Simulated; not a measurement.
Reactions of H₆OSSi₂, SMILES `O[SiH2][SiH2]S`.

Program: an electronic-structure code. Geometries: PBE0-D4/def2-TZVP. ΔE: electronic, gas phase. CBS: MP2 limit from def2 TZ/QZ plus the TZ coupled-cluster correction, frozen cores. This one scheme is used for every species, atoms too. Functionals use def2-TZVPP. B3LYP here is the variant with VWN-RPA as its local correlation; programs differ in this. Open shells (•) are unrestricted, without spin–orbit coupling. Spin–orbit coupling would lower the free atoms: a little for O, S, Si. Each species was taken in one conformer, which may not be the lowest.

```
                                                                 reaction  B3LYP-D4 (kcal/mol)  B2PLYP (kcal/mol)  PBE0-D4 (kcal/mol)  CCSD(T)/CBS(def2) (kcal/mol)
                      `O[SiH2][SiH2]S` + `NBO` → `OBN[SiH2]O` + `[SiH3]S`                -13.1              -14.9               -10.5                         -14.5
                               `O[SiH2][SiH2]S` → `O[SiH2]`• + `[SiH2]S`•                 73.5               72.8                75.0                          78.8
                       `O[SiH2][SiH2]S` + CH₃OH → `CO[SiH2][SiH2]O` + H₂S                 -5.6               -6.2                -2.3                          -4.9
                      `O[SiH2][SiH2]S` + `CCl` → `S[SiH2][SiH2]CCl` + H₂O                 23.0               23.7                21.0                          21.3
              `O[SiH2][SiH2]S` + dimethylamine → `CN(C)[SiH2]S` + silanol                -14.9              -15.8               -11.9                         -15.6
`O[SiH2][SiH2]S` + `O[Si](F)(Cl)Cl` → `O[SiH2]O[Si](F)(Cl)Cl` + `[SiH3]S`                -32.2              -33.5               -27.9                         -32.5
                            `O[SiH2][SiH2]S` → `[SH]`• + `O[SiH2][SiH2]`•                 85.2               84.8                87.6                          89.8
                            `O[SiH2][SiH2]S` + H₂ → `[SiH3][SiH2]S` + H₂O                 15.1               14.4                13.2                          14.0
                    `O[SiH2][SiH2]S` + `O=CO` → `O=CO[SiH2][SiH2]O` + H₂S                 -8.1               -7.9                -4.9                          -7.8
                                `O[SiH2][SiH2]S` → 6 H• + O• + S• + 2 Si•                750.8              740.9               744.9                         757.1
```

Largest T1 diagnostic: 0.016, for `[SiH2]S`•.

Wall-clock times of runs on species here (2 to 14 atoms): PBE0-D4/def2-TZVPP single point (23 runs), 0.05 to 7.5 s each on 2 to 4 threads, plus one NVIDIA H100 GPU for 3 of the runs; B3LYP-D4/def2-TZVPP single point (23 runs), 0.1 to 8 s each on 2 to 4 threads, plus one NVIDIA H100 GPU for 3 of the runs; CCSD(T)/def2-TZVPP single point (23 runs), 0.1 s to 14 min each on 2 to 4 threads, plus one NVIDIA H100 GPU for 3 of the runs; PBE0-D4/def2-TZVP relaxation (23 runs), 0.15 to 86 s each on 2 to 4 threads, plus one NVIDIA H100 GPU for 3 of the runs; PBE0-D4/def2-TZVP vibrational analysis (18 runs), 0.15 s to 2.7 min each on 2 to 4 threads. They ran on various AMD EPYC and Arm Neoverse processors (where recorded). Some hosts and some GPUs were shared, so the times are rough. The program was a development build.
